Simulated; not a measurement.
C2H8SSi2 (`C[SiH]([SiH3])C=S`), charge 0, multiplicity 1.

Question: Give a relaxed structure at PBE0-D4/def2-TZVP. (Best estimate.)

Answer: the program gave:
Cartesian coordinates in Å:
```
C -1.2993 1.0146 0.8294
Si 0.0395 0.5034 -0.3635
Si -0.0811 -1.7703 -0.9367
C 1.7497 0.7443 0.3814
S 2.0241 0.9490 1.9586
H -2.2868 0.8503 0.3927
H -1.2246 0.4405 1.7545
H -1.2009 2.0729 1.0811
H -0.0096 1.2992 -1.6255
H -0.0233 -2.6024 0.2955
H -1.3537 -2.0633 -1.6516
H 1.0568 -2.1433 -1.8199
H 2.6092 0.7053 -0.2961
```
This is one stationary point; other conformers may exist.

Wall time of a run on this molecule (13 atoms): PBE0-D4/def2-TZVP relaxation, 46 s. It ran on 4 threads of Arm Neoverse V2. The host was shared with other jobs. The program was a development build.
